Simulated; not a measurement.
Es II, configuration [Rn] 5f10 7s1 7p1 (not the ground configuration).

Method: Dirac Kohn-Sham, LDA (Slater exchange, Perdew-Wang correlation), spin-unpolarised, spherical densities, finite nucleus; open shells fill j = l - 1/2 first; Fermi nuclear charge, rms radius 5.85 fm (estimated from 0.836 A^(1/3) + 0.57 fm); computed with a radial shooting solver on a logarithmic mesh with Libxc functionals.

Energy parts (eV):
| part | energy |
|---|---|
| total | -923899.99 |
| kinetic | 1180293.52 |
| electron-nucleus | -2429583.12 |
| Hartree | 339888.21 |
| exchange-correlation | -14498.59 |

Orbitals (lengths in bohr, moments of r in powers of bohr; r(max) is where P^2 peaks):
orbital	occ.	eigenvalue (eV)	<r>	r(max)
1s1/2	2	-138501.7	0.01221	0.007073
2s1/2	2	-26629.32	0.05035	0.04328
2p1/2	2	-25790.45	0.04026	0.03014
2p3/2	4	-20247.34	0.05149	0.04003
3s1/2	2	-6885.567	0.1316	0.1227
3p1/2	2	-6492.153	0.1229	0.1129
3p3/2	4	-5190.746	0.1430	0.1324
3d3/2	4	-4566.214	0.1227	0.1011
3d5/2	6	-4313.985	0.1285	0.1062
4s1/2	2	-1835.300	0.2841	0.2721
4p1/2	2	-1652.109	0.2809	0.2671
4p3/2	4	-1300.185	0.3196	0.3041
4d3/2	4	-1009.066	0.3134	0.2907
4d5/2	6	-946.2129	0.3245	0.3010
4f5/2	6	-562.2331	0.3076	0.2513
4f7/2	8	-544.8836	0.3129	0.2557
5s1/2	2	-430.6655	0.5782	0.5541
5p1/2	2	-355.1101	0.5957	0.5654
5p3/2	4	-264.1555	0.6770	0.6395
5d3/2	4	-153.1389	0.7414	0.6780
5d5/2	6	-139.6287	0.7693	0.7014
5f5/2	6	-18.9476	1.090	0.8359
5f7/2	4	-17.0556	1.126	0.8533
6s1/2	2	-70.8456	1.268	1.161
6p1/2	2	-48.0904	1.406	1.254
6p3/2	4	-33.4754	1.666	1.464
7s1/2	1	-11.8022	3.293	2.903
7p1/2	1	-7.6932	4.004	3.502
7p3/2	0	-6.2269	4.638	4.117

The highest occupied level is 7p1/2 at -7.693 eV. Summed over all electrons, <r^2> = 79.67 bohr^2, which gives a Langevin (diamagnetic) susceptibility term of -63.1 x 10^-6 cm^3/mol.

The run behind this took 0.33 s (wall time) on one thread (processor not recorded).
